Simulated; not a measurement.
Fe VI, 21 electrons, occupied as [Ne] 3s2 3p5 3d4 (not the ground configuration). Calculated with a radial shooting solver on a logarithmic mesh with Libxc functionals: non-relativistic Kohn-Sham, PBE, spin-polarised, spherical densities, point nucleus; open shells are filled with parallel spins first.

Normalised radial functions P(r) = r R(r), r in bohr:

```
   r/bohr * 3d down (the largest magnitude, 1.03, reaches the edge; | marks zero)
 0.005566 *
 0.007914 *
  0.01125 *
    0.016 *
  0.02275 *
  0.03235 *
    0.046 |*
  0.06541 | *
  0.09375 |   *
   0.1333 |       *
   0.1895 |                *
   0.2695 |                            *
   0.3832 |                                          *
   0.5449 |                                                     *
   0.7748 |                                                      *
    1.102 |                                          *
    1.567 |                       *
    2.228 |        *
    3.167 | *
```

3d down (empty): eigenvalue -82.190 eV, 0 radial nodes, <r> = 0.879 bohr, 90 % of the charge inside 1.43 bohr.

The run behind this took 0.08 s on one thread (processor not recorded).
